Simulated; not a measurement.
Values are calculated unless marked as measured or tabulated.
The mendelevium ion Md3+, configuration [Rn] 5f11.5 6d0.5 (fractional occupations, a model configuration). Code: a radial shooting solver on a logarithmic mesh with Libxc functionals. Model: Dirac Kohn-Sham, PBE, spin-unpolarised, spherical densities, finite nucleus; open shells fill j = l - 1/2 first; Fermi nuclear charge, rms radius 5.89 fm (estimated from 0.836 A^(1/3) + 0.57 fm).

Unscreened Slater integrals over Kohn-Sham orbitals (eV). Large and small components are both included. Empty in this configuration: 6d5/2.

integral          value
F0(6d3/2,6d3/2)  11.160
F2(6d3/2,6d3/2)  5.9759
F0(6d3/2,5f7/2)  13.750
F2(6d3/2,5f7/2)  4.4493
G3(6d3/2,5f7/2)  1.8250
G5(6d3/2,5f7/2)  1.3863
F0(6d3/2,5f5/2)  13.805
F2(6d3/2,5f5/2)  4.3404
G1(6d3/2,5f5/2)  2.1813
G3(6d3/2,5f5/2)  1.7013
F0(6d3/2,6p3/2)  12.716
F2(6d3/2,6p3/2)  6.3425
G1(6d3/2,6p3/2)  7.4120
G3(6d3/2,6p3/2)  4.6293
F0(6d3/2,6d5/2)  10.896
F2(6d3/2,6d5/2)  5.8283
G2(6d3/2,6d5/2)  5.8120
G4(6d3/2,6d5/2)  3.8823
F0(5f7/2,5f7/2)  23.882
F2(5f7/2,5f7/2)  11.850
F4(5f7/2,5f7/2)  7.7454
F6(5f7/2,5f7/2)  5.6915
F0(5f7/2,5f5/2)  24.219
F2(5f7/2,5f5/2)  12.025
F4(5f7/2,5f5/2)  7.8645
G2(5f7/2,5f5/2)  12.003
G4(5f7/2,5f5/2)  7.8529
G6(5f7/2,5f5/2)  5.7731
F0(5f7/2,6p3/2)  17.828
F2(5f7/2,6p3/2)  7.4738
G2(5f7/2,6p3/2)  4.4523
G4(5f7/2,6p3/2)  3.3461
F0(5f7/2,6d5/2)  13.195
F2(5f7/2,6d5/2)  4.0647
F4(5f7/2,6d5/2)  2.0891
G1(5f7/2,6d5/2)  2.0046
G3(5f7/2,6d5/2)  1.5708
G5(5f7/2,6d5/2)  1.2017
F0(5f5/2,5f5/2)  24.570
F2(5f5/2,5f5/2)  12.218
F4(5f5/2,5f5/2)  7.9985
F0(5f5/2,6p3/2)  17.950
F2(5f5/2,6p3/2)  7.3796
G2(5f5/2,6p3/2)  4.2223
G4(5f5/2,6p3/2)  3.2001
F0(5f5/2,6d5/2)  13.243
F2(5f5/2,6d5/2)  3.9591
F4(5f5/2,6d5/2)  2.0040
G1(5f5/2,6d5/2)  1.8245
G3(5f5/2,6d5/2)  1.4590
G5(5f5/2,6d5/2)  1.1237
F0(6p3/2,6p3/2)  15.453
F2(6p3/2,6p3/2)  8.4705
F0(6p3/2,6d5/2)  12.295
F2(6p3/2,6d5/2)  5.9636
G1(6p3/2,6d5/2)  6.6798
G3(6p3/2,6d5/2)  4.1836
F0(6d5/2,6d5/2)  10.655
F2(6d5/2,6d5/2)  5.7160
F4(6d5/2,6d5/2)  3.8177

The calculation behind this needed 0.2 s on one thread (processor not recorded).
